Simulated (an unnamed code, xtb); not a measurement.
**Isomers of C4H7ClO2Si in order of energy**

3 gas-phase structures of C4H7ClO2Si, from a drawn sample of its isomers (lower ones may exist). Each was relaxed with GFN2-xTB; where two conformers were screened, the lower at r2SCAN-D4/def2-SVP is listed:

A. `O[Si]1(O)C=CC[C@@H]1Cl`, a singlet
B. `C[Si@@H]1OC=C(Cl)CO1`, a singlet
C. `C=C[C@@H]1CO[Si@H](Cl)O1`, a singlet

Question: Which do you expect lowest at r2SCAN-D4/def2-SVP, and how would the others follow?

Answer: Calculated order at r2SCAN-D4/def2-SVP: C (0.0), A (1.0), B (18.5) kcal/mol. Less than 1 kcal/mol parts C and A, so the order within that pair means little. CCSD(T)/def2-SVP + ΔMP2/def2-TZVPP after further relaxation puts A lowest instead.

Energies above the lowest of each column, in kcal/mol; the last columns are at PBE-D3(BJ)/def2-SVP geometries:

| structure | GFN2-xTB | HF/STO-3G | r2SCAN-D4/def2-SVP | PBE-D3(BJ)/def2-SVP | CCSD(T)/def2-SVP + ΔMP2/def2-TZVPP |
| --- | --- | --- | --- | --- | --- |
| C | 0.0 | 0.0 | 0.0 | 0.0 | 1.8 |
| A | 32.6 | 24.5 | 1.0 | 1.9 | 0.0 |
| B | 19.4 | 15.8 | 18.5 | 18.2 | 25.0 |

CCSD(T)/def2-SVP + ΔMP2/def2-TZVPP puts A lowest; GFN2-xTB picks C, HF/STO-3G picks C, r2SCAN-D4/def2-SVP picks C, PBE-D3(BJ)/def2-SVP picks C. CCSD(T)/def2-SVP + ΔMP2/def2-TZVPP orders those it was run on as A (0.0), C (1.8), B (25.0) kcal/mol. Flexible structures stand in one conformer each, not always the lowest. The ΔMP2 step shifts differences by up to 6.3 kcal/mol, which makes them less sure. ΔMP2 is the change of the MP2 energy from the smaller to the larger basis.

Programs: unnamed code, xtb 6.7.1.

Wall times with 15 atoms in the input: unnamed code (15 runs), 0.24 to 49 s each. They ran on 4 threads of Arm Neoverse V1. Each time covers all that its run computed. The hosts were shared with other jobs. The unnamed code was a development build.
